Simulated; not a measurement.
Gas-phase electronic energies from the program, PBE0-D4/def2-TZVP geometries. CCSD(T)/CBS is the MP2 limit (def2-TZVPP, def2-QZVPP) plus CCSD(T) − MP2 in def2-TZVPP, frozen cores. This one scheme is used for every species. DFT in def2-TZVPP. B3LYP here is the variant with VWN-RPA as its local correlation; programs differ in this. def2 core potentials past Kr. For Sn outer-core shells are correlated without core-valence functions, which leaves a few kJ/mol of doubt a bond.

Reaction (ligand exchange at the Sn–C bond): `[SnH3]/[CH]=[C]1\[CH2][AlH]1` + HCl → `[Cl][SnH3]` + `C=[C]1[CH2][AlH]1`

```tsv
level	ΔE (kJ/mol)	difference from CCSD(T)/CBS
r2SCAN-D4	-103.6	-7.4
PBE0-D4	-100.5	-4.3
B3LYP-D4	-102.9	-6.7
ωB97X-V	-105.3	-9.1
ωB97M-V	-103.1	-6.9
B2PLYP	-104.0	-7.8
B3LYP	-112.2	-16.0
HF/def2-TZVPP	-129.8	-33.6
MP2/def2-TZVPP	-87.4	8.8
SCS-MP2/def2-TZVPP	-93.9	2.3
CCSD(T)/def2-TZVPP	-89.9	6.3
HF/def2-QZVPP	-131.0	-34.8
MP2/def2-QZVPP	-91.5	4.7
SCS-MP2/def2-QZVPP	-98.1	-1.9
MP2/CBS(def2)	-93.8	2.4
CCSD/CBS(def2)	-101.5	-5.3
CCSD(T)/CBS	-96.2	0
```

Largest T1 diagnostic among the species: 0.014.

The D4 term adds +9.3 kJ/mol with B3LYP and +5.3 kJ/mol with PBE0; it sums over pairs of atoms, weighted by their polarisabilities, and B3LYP, whose exchange is more repulsive, gets the larger term. From PBE to PBE0 (25 % exact exchange), in def2-TZVPP and without D4, ΔE moves by −4.2 kJ/mol. In def2-TZVPP, CCSD(T) changes the Hartree–Fock value by +39.9 kJ/mol (the triples alone add +5.3 kJ/mol) and MP2 changes it by +42.3 kJ/mol.

CCSD(T)/CBS has its own doubt, a few kJ/mol and more with outer-core shells, so smaller differences from it don't rank the levels.

Wall times of runs on species here (2 to 12 atoms): CCSD(T)/def2-QZVPP single point, 0.95 s on 2 threads; B3LYP-D4/def2-TZVPP single point (4 runs), 0.25 to 8.5 s each on 2 to 4 threads; PBE0-D4/def2-TZVP vibrational analysis (3 runs), 1.5 s to 2.2 min each on 2 threads; CCSD(T)/def2-TZVPP single point (4 runs), 0.25 s to 6.6 min each on 2 to 4 threads. The processor was Arm Neoverse V1 (where recorded). Some hosts were shared, so the times are rough. The program was a development build.
